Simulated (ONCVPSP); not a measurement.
**What the settings do to the ONCV potential of U (Z = 92)**

Base potential:

* Element: U (Z = 92)
* Generator: ONCVPSP 4.0.1
* Type: optimised norm-conserving Vanderbilt (ONCV)
* Functional: PBE
* Relativity: scalar-relativistic
* Frozen core: [Xe] 4f14 5d10
* Valence charge: 14
* Reference configuration: 5f3 6s2 6p6 6d1 7s1.75 7p0.25
* Partial waves: 6s+7s: rc 2.50 bohr, ncon 4, nbas 7, qcut 6.3 1/bohr, 3 projectors, debl 1 Ha; 6p+7p: rc 2.80 bohr, ncon 4, nbas 7, qcut 5.1 1/bohr, 2 projectors; 6d: rc 3.85 bohr, ncon 4, nbas 9, qcut 4.6 1/bohr, 3 projectors, debl 0.6 Ha; 5f: rc 1.55 bohr, ncon 3, nbas 7, qcut 12.5 1/bohr, local
* Local potential: the f channel
* Core correction: polynomial model core, fcfact 0.6

All-electron outer shells of the reference configuration (PBE, scalar-relativistic, ld1.x):

| shell | level (eV) | outermost node (bohr) | outermost maximum (bohr) |
| --- | --- | --- | --- |
| 5p | -207.58 | 0.41 | 0.71 |
| 5d | -99.34 | 0.43 | 0.80 |
| 6s | -48.23 | 0.78 | 1.35 |
| 6p | -23.60 | 0.89 | 1.61 |
| 7s | -4.46 | 1.75 | 3.46 |
| 5f | -3.70 | 0.44 | 1.05 |
| 6d | -2.61 | 1.07 | 2.41 |
| 7p | -1.33 | 2.21 | 4.97 |

Cutoffs, loose and tight: the cutoffs (Ha) at which the residual kinetic energy of the hardest occupied pseudo-wave falls to 1 and 0.1 mHa per electron. They do not see the model core or the augmentation charge, which bear on the density cutoff. Test errors are all-electron minus pseudo excitation energies from the reference, over the configurations 5f3 6s2 6p6 6d1 7s2 7p0; 5f3 6s2 6p6 6d1 7s1 7p0; 5f3 6s2 6p6 6d1 7s0 7p0; 5f2 6s2 6p6 6d1 7s2 7p0. A dash means not determined; rows that change the core or the reference have their own tests. The largest error is taken over the tests solved by every variant that gives reliable tests at all: 5f3 6s2 6p6 6d1 7s0 7p0; 5f3 6s2 6p6 6d1 7s1 7p0; 5f3 6s2 6p6 6d1 7s2 7p0.

A true bound ghost makes a file unfit for plane-wave use even where its test errors are small: the radial tests pick states by their node count and pass the ghost by.

```csv
change,outcome,"cutoff, loose","cutoff, tight",bound ghosts,GHOST(+) flags above zero,largest test error (meV)
base,generated,50 Ha,57 Ha,"s, p",d,-10
d: qcut 2.7,generated,50 Ha,57 Ha,"s, p, d",none,-19
d: qcut 3.7,generated,50 Ha,57 Ha,"s, p",d,-12
d: qcut 4.3,generated,50 Ha,57 Ha,"s, p",d,-10
d: qcut 4.7,generated,50 Ha,57 Ha,"s, p",d,-10
d: qcut 5.3,generated,50 Ha,57 Ha,"s, p",d,-9.9
d: qcut 5.9,generated,50 Ha,57 Ha,"s, p",d,-11
d: qcut 6.5,generated,50 Ha,57 Ha,"s, p, d",none,-9.2
d: qcut 7,generated,50 Ha,57 Ha,"s, p",d,-13
```

(1) What comes out with this change to the base: d: qcut 3.4?

## Answers

(1) outcome: generated; cutoff, loose: 50 Ha; cutoff, tight: 57 Ha; bound ghosts: s, p, d; GHOST(+) flags above zero: none; largest test error (meV): -13.

Reading the sweep of the qcut of the d channel (base included, trends over the rows without a ghost): Bound ghosts are found at 2.7, 3.4, 3.7, 4.3, 4.6, 4.7, 5.3, 5.9, 6.5, 7 1/bohr. Every judged row has one, so this setting neither creates nor removes them.

Time and hardware: 10 timed runs behind this took 7.1 to 7.9 s of wall time each (median 7.7 s), on one thread (processor not recorded).
